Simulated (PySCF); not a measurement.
## NQR parameters of W(CO)6 ([O+]#[C-]->[W](<-[C-]#[O+])(<-[C-]#[O+])(<-[C-]#[O+])(<-[C-]#[O+])<-[C-]#[O+], C₆O₆W)

Cartesian coordinates in Å; atom numbers follow the order of the lines, from 1:
```xyz
13

W     0.0029   -0.0042    0.0018
C    -0.0161   -0.0150    2.0741
O    -0.0304   -0.0209    3.2159
C     0.0196    0.0075   -2.0703
O     0.0295    0.0152   -3.2121
C     2.0754    0.0020    0.0203
O     3.2172    0.0053    0.0312
C    -2.0692   -0.0097   -0.0178
O    -3.2110   -0.0139   -0.0311
C     0.0024    2.0678    0.0120
O    -0.0001    3.2096    0.0177
C     0.0043   -2.0770   -0.0077
O     0.0061   -3.2187   -0.0118
```

[PySCF 2.14.0: field gradients with picture change; PBE0/x2c-SVPall-2c (x2c-SVPall-2c with s functions decontracted on W), spin–orbit X2C-1e with SNSO screening, no solvent, finite nuclei, structure from PBE0-D3(BJ)/def2-SVP]

Quadrupole moments (barn): 17O -0.02558.

Task: Give Vzz, the asymmetry η and eQq/h.

Result: 
| nucleus | atoms | Vzz (au) | η | eQq/h (MHz) |
| --- | --- | --- | --- | --- |
| 17O | O3/O5/O7/O9/O11/O13 | -0.151 | 0.00 | 0.91 |

Task: What do the heavy atoms' gradients become without picture change?

Result: 
| atoms | with picture change | without |
| --- | --- | --- |
| W1 | 0.072 | 0.077 |

Vzz in au. Without picture change the untransformed operator acts on decoupled orbitals, whose amplitude near the nucleus is too large.

The PySCF run behind this (13 atoms in its input) took 13 min (wall time) on one thread of Arm Neoverse V2, with a peak memory of 2.1 GiB. The host was shared, so the time is rough.
